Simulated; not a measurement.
Results of a calculation; reference values are marked as such.
The hassium ion Hs3+, 105 electrons, occupied as [Rn] 5f14 6d4 6f1 (not the ground configuration). Level of theory: non-relativistic Kohn-Sham, BLYP, spin-polarised, spherical densities, point nucleus; open shells are filled with parallel spins first (spin-orbit coupling, left out, can overturn this in heavy ions); relativity is left out, which matters for an element this heavy (a radial shooting solver on a logarithmic mesh with Libxc functionals).

Unscreened Slater integrals over Kohn-Sham orbitals (eV). They are taken over the spin-up orbitals.

\begin{tabular}{lr}
integral & value \\ \hline
F0(6f,6f) & 6.9515 \\
F2(6f,6f) & 3.6570 \\
F4(6f,6f) & 2.3953 \\
F6(6f,6f) & 1.7558 \\
F0(6f,6d) & 8.6066 \\
F2(6f,6d) & 3.2005 \\
F4(6f,6d) & 1.7962 \\
G1(6f,6d) & 2.8349 \\
G3(6f,6d) & 1.7448 \\
G5(6f,6d) & 1.2384 \\
F0(6f,6p) & 8.8217 \\
F2(6f,6p) & 2.4831 \\
G2(6f,6p) & 1.0829 \\
G4(6f,6p) & 0.74494 \\
F0(6f,5f) & 9.0740 \\
F2(6f,5f) & 1.1164 \\
F4(6f,5f) & 0.37828 \\
F6(6f,5f) & 0.21438 \\
G0(6f,5f) & 0.19970 \\
G2(6f,5f) & 0.23202 \\
G4(6f,5f) & 0.18628 \\
G6(6f,5f) & 0.14864 \\
F0(6d,6d) & 14.082 \\
F2(6d,6d) & 7.6408 \\
F4(6d,6d) & 5.1692 \\
F0(6d,6p) & 15.564 \\
F2(6d,6p) & 8.1264 \\
G1(6d,6p) & 9.8141 \\
G3(6d,6p) & 6.1930 \\
F0(6d,5f) & 17.470 \\
F2(6d,5f) & 5.1898 \\
F4(6d,5f) & 2.5710 \\
G1(6d,5f) & 1.6949 \\
G3(6d,5f) & 1.5607 \\
G5(6d,5f) & 1.2687 \\
F0(6p,6p) & 17.820 \\
F2(6p,6p) & 9.8394 \\
F0(6p,5f) & 21.254 \\
F2(6p,5f) & 7.8850 \\
G2(6p,5f) & 3.2120 \\
G4(6p,5f) & 2.6544 \\
F0(5f,5f) & 32.218 \\
F2(5f,5f) & 16.433 \\
F4(5f,5f) & 10.948 \\
F6(5f,5f) & 8.1321 \\
\end{tabular}

Derived for the open shells (J is the average intra-shell exchange parameter used in DFT+U). 6d: Racah B = F2/49 - 5 F4/441 = 0.09733 eV, C = 35 F4/441 = 0.4103 eV, C/B = 4.22, F4/F2 = 0.677, J = (F2 + F4)/14 = 0.9150 eV. 6f: F4/F2 = 0.655, F6/F2 = 0.480, J = (286 F2 + 195 F4 + 250 F6)/6435 = 0.3033 eV.

Run time: the run behind this took 0.27 s of wall time on one thread (processor not recorded).
